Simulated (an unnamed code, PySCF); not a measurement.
Reaction R1 → P1, each structure at its B3LYP-D3(BJ)/def2-TZVP stationary point, reached from a drawn start; harmonic modes at that level show minima.
P1, ClH9O4 (SMILES O.O.O.[Cl-].[OH3+]) (charge 0, multiplicity 1):
```xyz
14

O      0.007     0.015    -1.449
H      0.959     0.042    -1.041
H     -0.469     0.829    -1.031
H     -0.426    -0.800    -0.994
O      2.144     0.142    -0.099
H      1.669     0.156     0.776
H      2.791    -0.570    -0.054
O     -0.971     1.901    -0.066
H     -1.888     2.184     0.004
H     -0.717     1.486     0.804
O     -0.834    -1.871     0.031
H     -1.724    -2.225     0.122
H     -0.616    -1.385     0.875
Cl     0.074     0.096     2.121
```
R1, ClH9O4 (SMILES Cl.O.O.O.O) (charge 0, multiplicity 1):
```xyz
14

O      1.023     1.231    -0.464
H      0.031     1.338    -0.426
H      1.369     1.890    -1.073
O     -1.617     1.212    -0.330
H     -1.781     0.236    -0.314
H     -2.044     1.570     0.454
O     -1.699    -1.473    -0.200
H     -0.731    -1.658    -0.169
H     -2.066    -2.041    -0.884
O      1.025    -1.594    -0.198
H      1.191    -0.680    -0.493
H      1.442    -1.641     0.672
H      1.703     1.024     1.135
Cl     2.154     0.585     2.291
```

P less R. No zero-point or thermal terms. One arrangement of each flexible species, with no search for the lowest. No counterpoise correction.

Programs: unnamed code (Gaussian orbitals); PySCF for the D3/D4 terms. All values are computed, each at the level named.

Q: One of these levels gives -3.93 kcal/mol for the reaction energy. Which one is it?
(A) HF/aug-cc-pV(T+d)Z
(B) B97M-V/def2-TZVPPD
(C) revPBE-D3(BJ)/def2-TZVPPD
(D) B3LYP/def2-TZVPPD

A: C, revPBE-D3(BJ)/def2-TZVPPD. The others give 4.99 (HF/aug-cc-pV(T+d)Z), -1.21 (B97M-V/def2-TZVPPD), -1.62 (B3LYP/def2-TZVPPD)

The unnamed code is a quantum-chemistry and plane-wave program.
